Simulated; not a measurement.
All-electron atom: neutral astatine in [Hg] 6p5 (the NIST ground configuration). Method: Dirac Kohn-Sham, PBE, spin-unpolarised, spherical densities, finite nucleus; open shells fill j = l - 1/2 first; Fermi nuclear charge, rms radius 5.5391 fm; computed with a radial shooting solver on a logarithmic mesh with Libxc functionals.

Spin-orbit splittings of the eigenvalues, e(l+1/2) - e(l-1/2), with zeta = 2 splitting/(2l+1) and mean radii in bohr:

shell  occ.  splitting (eV)  zeta (eV)  <r> j=l-1/2  <r> j=l+1/2
2p        6            2600       1733      0.05196      0.06126
3p        6           586.0      390.7       0.1559       0.1728
3d       10           123.2      49.30       0.1498       0.1548
4p        6           146.3      97.56       0.3633       0.3983
4d       10           27.29      10.92       0.4000       0.4110
4f       14           6.494      1.855       0.4149       0.4208
5p        6           29.79      19.86       0.8349       0.9206
5d       10           3.910      1.564        1.103        1.140
6p        5           2.935      1.957        2.382        2.769

Cost: the run behind this took 0.22 s (wall time) on one thread (processor not recorded).
